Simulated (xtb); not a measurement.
C2H5, charge -1, singlet, at a GFN2-xTB geometry.

The xtb input:
```
$ xtb mol.xyz --gfn 2 --chrg -1 --etemp 3000 --json

# file mol.xyz
7

C     -0.01030605     0.12039198     0.84239216
C      0.00777321     0.03042594    -0.68103923
H     -0.90060325    -0.50218287     1.18466735
H      0.87721669    -0.49440679     1.20530634
H      0.01788960    -0.99414568    -1.16642992
H     -0.87309007     0.53904978    -1.10608662
H      0.89378407     0.54677798    -1.08557470
```

Question: What HOMO-LUMO gap does xtb with GFN2-xTB give?

Answer: 9.52 eV

Question: Predict the total energy (a free energy at this electronic temperature) from GFN2-xTB.

Answer: -187.4980 eV

Question: What is the computed partial charges in atom order (GFN2-xTB)?

Answer: C1 -0.33, C2 -0.02, H3 -0.19, H4 -0.19, H5 -0.12, H6 -0.08, H7 -0.08
